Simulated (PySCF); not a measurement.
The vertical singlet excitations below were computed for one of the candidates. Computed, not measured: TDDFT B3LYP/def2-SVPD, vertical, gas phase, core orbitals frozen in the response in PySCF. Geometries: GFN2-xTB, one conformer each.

| state | λ (nm) | f |
| --- | --- | --- |
| S1 | 213.0 | 0.0000 |
| S2 | 199.4 | 0.0009 |
| S3 | 198.5 | 0.0071 |
| S4 | 181.1 | 0.057 |
| S5 | 178.7 | 0.086 |
| S6 | 178.6 | 0.0055 |
| S7 | 176.3 | 0.063 |
| S8 | 174.0 | 0.014 |

Problem. Which structure fits? All have the formula C3H8O2Si2.
A. `O=C/C=C\O[SiH2][SiH3]`
B. `O=C(/C=C\[SiH3])O[SiH3]`
C. `O=C(O)C1[SiH2]C[SiH2]1`
D. `O=C(O)[SiH]1C[SiH2]C1`
E. `O=C(/C=C/[SiH3])O[SiH3]`

Solution. C. Its S1, at 5.82 eV, is the highest among the candidates; the nearest of the others has S1 at 4.80 eV. S1 is HOMO→LUMO+1 (94%). Löwdin shares by element: HOMO oxygen 80%, carbon 16% or more; LUMO silicon 38%, carbon 21% or more (atoms not listed hold the other 41%). At the same level the other candidates give, for their lowest levels:
- `O=C(O)[SiH]1C[SiH2]C1`: 258 nm (f 0.001); 219 nm (f 0.001); 203 nm (f 0.003); 193 nm (f 0.205); 185 nm (f 0.085); T1 4.21 eV; HOMO -7.52, LUMO -1.31 eV
- `O=C(/C=C\[SiH3])O[SiH3]`: 270 nm (f 0.001); 224 nm (f 0.000); 215 nm (f 0.278); 204 nm (f 0.003); 198 nm (f 0.017); T1 3.74 eV; HOMO -8.00, LUMO -2.20 eV
- `O=C/C=C\O[SiH2][SiH3]`: 329 nm (f 0.004); 275 nm (f 0.069); 245 nm (f 0.031); 215 nm (f 0.012); 213 nm (f 0.050); T1 3.07 eV; HOMO -7.24, LUMO -2.30 eV
- `O=C(/C=C/[SiH3])O[SiH3]`: 272 nm (f 0.000); 212 nm (f 0.526); 209 nm (f 0.003); 198 nm (f 0.105); 188 nm (f 0.001); T1 3.71 eV; HOMO -8.07, LUMO -2.11 eV

Shape of the structure used: `[O:1]=[C:2]([OH:3])[CH:4]1[SiH2:5][CH2:6][SiH2:7]1`: O1–C2–C4–Si5 49°, H–O3–C2–O1 0°.
Triplets come from the Tamm–Dancoff approximation.

Timing: 5 timed runs behind this (TDDFT B3LYP/def2-SVPD; inputs of 15 atoms) needed 71 to 86 s of wall time each (median 82 s), on one thread of Arm Neoverse N1. The hosts were shared with other jobs.
